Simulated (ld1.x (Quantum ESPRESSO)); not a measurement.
californium, PAW: configuration errors across variants

Cf, PAW, made with ld1.x (Quantum ESPRESSO) 7.5 (LDA (PZ), scalar-relativistic). Core [Xe] 4f14 5d10, reference 5f10 6s2 6p6 6d0 7s1 7p1. Waves: 6s (bound): rcut 1.65, rcutus 2.00 bohr; 7s (bound): rcut 1.65, rcutus 2.00 bohr; 6p (bound): rcut 2.15, rcutus 2.60 bohr; 7p (bound): rcut 2.15, rcutus 2.60 bohr; 6d (bound, empty): rcut 2.10, rcutus 2.70 bohr; 6d channel at 0.35 Ry: rcut 2.10, rcutus 2.70 bohr; 5f (bound): rcut 1.65, rcutus 1.85 bohr; 5f channel at 0.35 Ry: rcut 1.65, rcutus 1.85 bohr. Local part: all-electron potential smoothed inside 2.00 bohr (lloc = -2). Core correction: a·sin(br)/r model core inside 1.35 bohr. Augmentation charge: PSQ, inside the norm-conserving radii.

All-electron excitation energies from the reference (eV): (1) 5f10 6s2 6p6 6d0 7s2 7p0 -3.397; (2) 5f10 6s2 6p6 6d0 7s1 7p0 3.465; (3) 5f10 6s2 6p6 6d0 7s0 7p0 16.059; (4) 5f10 6s2 6p6 6d0.5 7s1.5 7p0 -1.777; (5) 5f9 6s2 6p6 6d1 7s1 7p0 9.121; (6) 5f10 6s2 6p6 6d0 7s0 7p2 3.748; (7) 5f10 6s2 6p6 6d0 7s1.5 7p0 -0.653; (8) 5f10 6s2 6p6 6d0 7s1 7p1 spin -2.510; (9) 5f10 6s2 6p6 6d0 7s2 7p0 spin -5.390.

Spin tests fill each open shell by Hund’s rule, majority spin first.

The overlap operator is not positive definite (basis up to 400 Ry) in “base”, “waves 6s (bound): rcut 1.65, rcutus 1.80 bohr; 7s (bound): rcut 1.65, rcutus 1.80 bohr”, “waves 5f (bound): rcut 1.30, rcutus 1.38 bohr; 5f channel at 0.35 Ry: rcut 1.30, rcutus 1.38 bohr”, “wave 5f channel at 0.35 Ry: rcut 1.65, rcutus 1.85 bohr becomes 5f channel at 1.27 Ry: rcut 1.65, rcutus 1.85 bohr”, “local potential all-electron potential smoothed inside 1.56 bohr (lloc = -2)”, “augmentation GAUSS, radius 1.80 bohr”, “waves 6d (bound): rcut 1.68, rcutus 1.78 bohr; 6d channel at 0.35 Ry: rcut 1.68, rcutus 1.78 bohr”, “core correction a·sin(br)/r model core, default radius (ld1.x builds one for every PAW set, though the input has nlcc=.false.)”, “waves 6p (bound): rcut 2.10, rcutus 2.22 bohr; 7p (bound): rcut 2.10, rcutus 2.22 bohr”, “local potential all-electron potential smoothed inside 2.20 bohr (lloc = -2)”. Such files are unfit for use, however small their errors in these radial tests.

2 further variants failed, have other tests or another functional or relativity, and are left out.

Errors AE − PS in meV (a dash: test not solved or not reliable):

```csv
change,(1),(2),(3),(4),(5),(6),(7),(8),(9),bound ghosts
base,+3.0,-2.4,-9.6,+0.8,+35,-3.2,+0.6,-3.1,+2.4,not determined (overlap not positive)
"waves 6s (bound): rcut 1.65, rcutus 1.80 bohr; 7s (bound): rcut 1.65, rcutus 1.80 bohr",+3.3,-2.3,-11,+1.0,+37,-2.4,+0.9,-3.2,+1.2,not determined (overlap not positive)
"waves 5f (bound): rcut 1.30, rcutus 1.38 bohr; 5f channel at 0.35 Ry: rcut 1.30, rcutus 1.38 bohr",+3.0,-2.6,-9.3,+0.9,+65,-3.2,+0.6,-2.5,+2.9,not determined (overlap not positive)
"wave 5f channel at 0.35 Ry: rcut 1.65, rcutus 1.85 bohr becomes 5f channel at 1.27 Ry: rcut 1.65, rcutus 1.85 bohr",+3.1,-2.4,-9.7,+1.0,+40,-3.1,+0.6,-3.6,+1.4,not determined (overlap not positive)
local potential all-electron potential smoothed inside 1.56 bohr (lloc = -2),+3.0,-2.5,-9.8,+0.9,+36,-3.0,+0.6,-2.2,+4.0,not determined (overlap not positive)
"augmentation GAUSS, radius 1.80 bohr",+5.6,-2.0,-12,+1.7,+95,+1.3,+2.3,-6.7,-0.4,not determined (overlap not positive)
"waves 6d (bound): rcut 1.68, rcutus 1.78 bohr; 6d channel at 0.35 Ry: rcut 1.68, rcutus 1.78 bohr",+3.0,-2.4,-9.6,+1.0,+38,-3.1,+0.7,-3.1,+2.5,not determined (overlap not positive)
"core correction a·sin(br)/r model core, default radius (ld1.x builds one for every PAW set, though the input has nlcc=.false.)",+3.0,-2.5,-9.9,+0.9,+34,-3.2,+0.6,+0.4,+8.7,not determined (overlap not positive)
"waves 6p (bound): rcut 2.10, rcutus 2.22 bohr; 7p (bound): rcut 2.10, rcutus 2.22 bohr",+4.2,-2.7,-4.8,+1.6,+4.7,-0.6,+0.9,+22,+23,not determined (overlap not positive)
local potential all-electron potential smoothed inside 2.20 bohr (lloc = -2),+3.0,-2.5,-10,+0.8,-4.0,-3.0,+0.6,-5.5,-2.5,not determined (overlap not positive)
```

Problem. Give the same row for: all radii but the core radius scaled by about 1.16 (s 2.32, p 3.02, d 3.14, f 2.14 bohr, rcut 1.92/2.50/2.44/1.92); local potential all-electron potential smoothed inside 2.32 bohr (lloc = -2).

Solution. +27, +1.4, -3.0, +3.0, –, –, –, –, –; bound ghosts: none.

Time and hardware: 11 timed runs behind this took 5.1 to 11 s of wall time each (median 7.5 s), on one thread (processor not recorded).
